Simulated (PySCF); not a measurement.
Electronic absorption of C10H13FO

Species: C10H13FO.
InChI=1S/C10H13FO/c1-3-5-10(4-2)6-7-12-8-9(10)11/h8H,4,6-7H2,1-2H3/t10-/m0/s1

The calculation used TDDFT B3LYP/def2-SVPD, vertical, gas phase, core orbitals frozen in the response (PySCF). Isolated species at its PBE0-D3(BJ)/def2-SVP geometry (one conformer only).

Predict the UV-vis stick spectrum at this level.

```csv
state,E (eV),λ (nm),ν̃ (cm⁻¹),f,"main configurations (H = HOMO, L = LUMO)"
S1,5.55,223.3,44790,0.018,H→L (88%)
S2,5.92,209.5,47730,0.027,"H→L+1 (50%), H→L+2 (27%), H→L+3 (10%)"
S3,6.03,205.6,48630,0.097,"H→L+2 (42%), H→L+1 (31%)"
S4,6.11,202.8,49320,0.0048,"H→L+3 (66%), H→L+2 (14%), H→L+4 (10%)"
S5,6.29,197.0,50760,0.022,"H→L+4 (40%), H-1→L (12%), H→L+5 (10%)"
S6,6.33,196.0,51020,0.019,"H-1→L (46%), H-1→L+1 (14%), H→L+4 (12%)"
S7,6.35,195.4,51180,0.011,"H→L+5 (56%), H→L+4 (29%)"
S8,6.48,191.2,52300,0.012,"H→L+6 (50%), H-2→L (18%)"
S9,6.53,189.8,52680,0.0051,"H-2→L (46%), H→L+6 (21%)"
S10,6.60,187.7,53270,0.0074,"H-1→L+1 (56%), H-1→L (26%)"
```

Triplets (Tamm–Dancoff): T1 4.08 eV, H→L+1 (46%), H→L (35%); T2 5.32 eV, H-2→L+1 (13%), H-2→L (12%), H-1→L+5 (12%); T3 5.57 eV, H→L (51%), H→L+1 (18%), H→L+2 (15%); T4 5.71 eV, H→L+3 (15%), H-2→L+5 (12%), H-1→L (10%).

The lowest singlet lies at 5.55 eV (223 nm, ultraviolet) and is weak; its leading configuration is HOMO→LUMO (88%). The most intense listed level is S3 at 6.03 eV (206 nm, f = 0.097), 0.48 eV above S1. Löwdin shares by element: HOMO carbon 48% or more, oxygen 24%, fluorine 11% (atoms not listed hold the other 17%); LUMO carbon 40% or more (atoms not listed hold the other 60%). Weighted by f, the mean energy of these states is 6.10 eV. The listed states span 1.05 eV, and the widest gap between neighbours is 0.36 eV (S1 to S2). Of the 10 states listed, 7 reach f = 0.01 and none stays under 0.0005. Singlets were solved by full linear response, triplets in the Tamm–Dancoff approximation.

Timing: the TDDFT B3LYP/def2-SVPD run behind this (25 atoms in its input) took 3.2 min of wall time on 2 threads of Intel Xeon at 2.7 GHz, with a peak memory of 2 GiB. The host was shared with other jobs.
